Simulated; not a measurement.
```yaml
crystal:
  periodic: [false, false, false]
  atoms:
    - {symbol: C, position_ang: [0.041360, 0.785724, -1.484860]}
    - {symbol: B, position_ang: [-0.143362, -0.471186, -0.592211]}
    - {symbol: Zn, position_ang: [-0.076753, -0.477003, 1.455445]}
    - {symbol: O, position_ang: [-0.012056, -0.367813, 3.238613]}
    - {symbol: H, position_ang: [-0.469553, 0.734420, -2.450481]}
    - {symbol: H, position_ang: [-0.127543, 1.757900, -1.021095]}
    - {symbol: H, position_ang: [1.120045, 0.743307, -1.727953]}
    - {symbol: H, position_ang: [-0.262665, -1.524908, -1.159780]}
    - {symbol: H, position_ang: [-0.069473, -1.180441, 3.742343]}
basis:
  gaussian: {orbitals: cc-pVDZ, fitting: {mean_field: cc-pVTZ-jkfit}, final_grid: {core_spheres: 8, valence_spheres: 7, degree: 23}}
magnetization: {spin_polarized: true, initial_magnetization: 2}
hamiltonian: {xc: {name: B97}}
output: {forces: true}
```

```sh
$ dft run in.yaml --threads 4 --pin off --events-out ev --progress --plain --max-ram 10444MiB
```

Task: How does the program answer? (Estimate.)

Result: The calculation gave: The input was rejected before any iteration.
```
Functional definition: B97
Error: <dir> the basis set cc-pVTZ-JKFIT has no functions for Zn
```
